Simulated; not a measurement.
Values are calculated unless marked as measured or tabulated.
Species: Es3.75+. Configuration: [Hg] 5f(up 5, down 5) 6p(up 2.75, down 2.5) (fractional occupations, a model configuration). Level of theory: scalar-relativistic Kohn-Sham, PBE, spin-polarised, spherical densities, finite nucleus; Fermi nuclear charge, rms radius 5.85 fm (estimated from 0.836 A^(1/3) + 0.57 fm) (a radial shooting solver on a logarithmic mesh with Libxc functionals).

Normalised radial functions P(r) = r R(r), r in bohr:

r,6p up
0.0005845,0.0013
0.0009076,0.0026
0.001398,0.0052
0.002171,0.0103
0.00337,0.0201
0.005191,0.0379
0.008061,0.0691
0.01252,0.1160
0.01928,0.1665
0.02993,0.1779
0.04611,0.0734
0.07159,-0.1541
0.1112,-0.2309
0.1712,0.1220
0.2659,0.3201
0.4095,-0.2746
0.6359,-0.3825
0.9873,0.5847
1.521,0.9381
2.361,0.4312
3.667,0.0630

6p up: eigenvalue -62.248 eV, 4 radial nodes at r = 0.0539, 0.153, 0.348, 0.772 bohr, <r> = 1.55 bohr, 90 % of the charge inside 2.22 bohr.

Time and hardware: the run behind this took 0.28 s of wall time on one thread (processor not recorded).
